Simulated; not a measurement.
Reaction (ligand exchange at the Si–N bond): `BN[SiH](F)F` + `CN[SiH2]O` → `CN([SiH2]O)[SiH](F)F` + `BN`

Computed with an electronic-structure code on PBE0-D4/def2-TZVP structures; ΔE is electronic, products minus reactants. CCSD(T)/CBS adds triple-zeta CCSD(T) − MP2 to the extrapolated MP2 energy (def2 sets, frozen cores). This one scheme is used for every species. Functionals use def2-TZVPP. Each species was taken in one conformer, which may not be the lowest.

**Question.** Is it downhill or uphill in electronic energy at CCSD(T)/CBS, and by how much? (Estimate.)

**Answer.** Computed: Downhill: ΔE = -21.3 kJ/mol.

**Question.** What do these levels give: r2SCAN-D4, ωB97X-V, ωB97M-V, CCSD(T)/def2-TZVPP, SCS-MP2/def2-QZVPP, CCSD/CBS(def2)? (Best estimate.)

**Answer.** The calculation gave: r2SCAN-D4 -22.9, ωB97X-V -21.4, ωB97M-V -22.4, CCSD(T)/def2-TZVPP -22.4, SCS-MP2/def2-QZVPP -20.2, CCSD/CBS(def2) -19.3 kJ/mol.

Largest T1 diagnostic among the species: 0.012.

In def2-TZVPP, CCSD(T) changes the Hartree–Fock value by −12.2 kJ/mol (the triples alone add −2.1 kJ/mol) and MP2 changes it by −12.8 kJ/mol. The D4 term adds −7.2 kJ/mol with B3LYP and −4.2 kJ/mol with PBE0; it sums over pairs of atoms, weighted by their polarisabilities, and B3LYP, whose exchange is more repulsive, gets the larger term.

B3LYP here is the variant with VWN-RPA as its local correlation; programs differ in this.

Wall times of runs on species here (6 to 14 atoms): PBE0-D4/def2-TZVPP single point (4 runs), 0.65 to 2.9 s each on 2 threads, plus one NVIDIA H100 GPU for one of the runs; PBE0-D4/def2-TZVP vibrational analysis (3 runs), 9 s to 2.4 min each on 2 threads. They ran on various AMD EPYC, Arm Neoverse and Intel Xeon processors (where recorded). Some hosts and some GPUs were shared, and the program was a development build.
